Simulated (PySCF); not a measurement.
Al(Me)(H) (CH4Al), SMILES [CH3][AlH+], charge +1. Heavy atoms are numbered as in [AlH+:1][CH3:2]. Hydrogens are named by the atom that carries them.

The structure is a stationary point at PBE0-D3(BJ)/def2-TZVP. The spin state was assumed, not searched. The isomer is the one that the SMILES or the coordinates give; other isomers of the formula were not compared.

The numbers are results of PySCF with r2SCAN/def2-TZVPD, not measurements.

Mulliken values depend strongly on the basis, most of all with diffuse functions as here. ESP charges are fitted to the potential on shells at 1.4 to 2.0 van der Waals radii. Atomic charges (e), one atom of each kind:

```csv
atom,meta-Löwdin,ESP fit,IAO,Mulliken
Al1 (AlH),[?],1.16,1.26,0.82
C2 (CH3),[?],-0.70,-0.83,-0.63
H on C2,[?],0.22,0.22,0.26
H on Al1,[?],-0.13,-0.10,0.03
```

Task: Complete the blanks. (An estimate is asked for; the answer gives what the named calculation found.)

Result: 
- Al1 (AlH), meta-Löwdin: 1.08
- C2 (CH3), meta-Löwdin: -0.63
- H on C2, meta-Löwdin: 0.19
- H on Al1, meta-Löwdin: -0.03
